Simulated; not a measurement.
trans-Fe(CN)2(en)2 (C6H16FeN6), relaxed as a triplet with UKS r2SCAN-D4/def2-SVP, starting from the r2SCAN-D4/def2-SVP geometry of the neutral singlet. Force threshold 0.03 eV/Å.

The name describes the singlet; other states may take another shape. At r2SCAN-D4/def2-SVP a singlet of charge 0 lies 0.56 eV below the triplet, each at its own geometry.

Start:

```xyz
29

Fe    0.000    0.000    0.000
C    -0.014   -0.179   -1.914
N    -0.023   -0.289   -3.088
C     0.015    0.179    1.914
N     0.026    0.288    3.088
N     0.666   -1.905    0.171
C    -0.478   -2.721    0.619
C    -1.707   -2.255   -0.139
N    -1.856   -0.806    0.091
H     0.997   -2.236   -0.740
H     1.433   -2.002    0.839
H    -0.317   -3.805    0.472
H    -0.610   -2.533    1.697
H    -1.556   -2.399   -1.222
H    -2.598   -2.833    0.168
H    -2.259   -0.637    1.017
H    -2.495   -0.416   -0.605
N    -0.666    1.905   -0.175
C     0.483    2.788    0.098
C     1.701    2.188   -0.578
N     1.856    0.806   -0.086
H    -1.011    2.062   -1.126
H    -1.424    2.124    0.474
H     0.319    3.826   -0.244
H     0.631    2.803    1.191
H     1.535    2.129   -1.667
H     2.596    2.812   -0.396
H     2.272    0.812    0.849
H     2.486    0.294   -0.707
```

(1) Estimate the energy that the relaxation releases and the steps that it takes.

(2) Does the start keep its bonding and symmetry?

(3) Predict the relaxed structure.

Answers

(1) 44.3 kJ/mol, in 7 steps; 32 s on 2 threads of AMD EPYC 7R13 on a shared host and a share (18 GiB) of an NVIDIA H100 80GB HBM3. No frequencies were taken in this run, so the end may be a saddle point.

(2) By distances, no bond broke or formed. The bond that changes most is Fe1–N21, from 2.03 to 2.18 Å (atoms count from 1). Point group D2 at the start, D2 at the end, both within 0.05 Å.

(3) 
```xyz
29

Fe    0.000    0.000    0.000
C    -0.014   -0.178   -1.911
N    -0.023   -0.288   -3.084
C     0.014    0.178    1.911
N     0.024    0.288    3.084
N     0.651   -2.075    0.191
C    -0.527   -2.827    0.640
C    -1.752   -2.364   -0.139
N    -1.972   -0.933    0.099
H     0.980   -2.417   -0.714
H     1.409   -2.167    0.868
H    -0.408   -3.921    0.527
H    -0.667   -2.609    1.712
H    -1.573   -2.494   -1.219
H    -2.624   -2.986    0.139
H    -2.381   -0.775    1.022
H    -2.602   -0.549   -0.605
N    -0.651    2.076   -0.187
C     0.532    2.895    0.098
C     1.747    2.295   -0.599
N     1.971    0.932   -0.104
H    -0.993    2.245   -1.135
H    -1.399    2.293    0.472
H     0.411    3.950   -0.213
H     0.688    2.879    1.190
H     1.552    2.223   -1.682
H     2.622    2.956   -0.454
H     2.394    0.947    0.827
H     2.591    0.424   -0.734
```
Bond lengths: 6 × C–N 1.18 to 1.47 Å; 4 × Fe–N 2.18 Å; 2 × C–C 1.52 Å; 2 × C–Fe 1.92 Å; 8 × C–H 1.10 to 1.11 Å; 8 × H–N 1.02 Å.
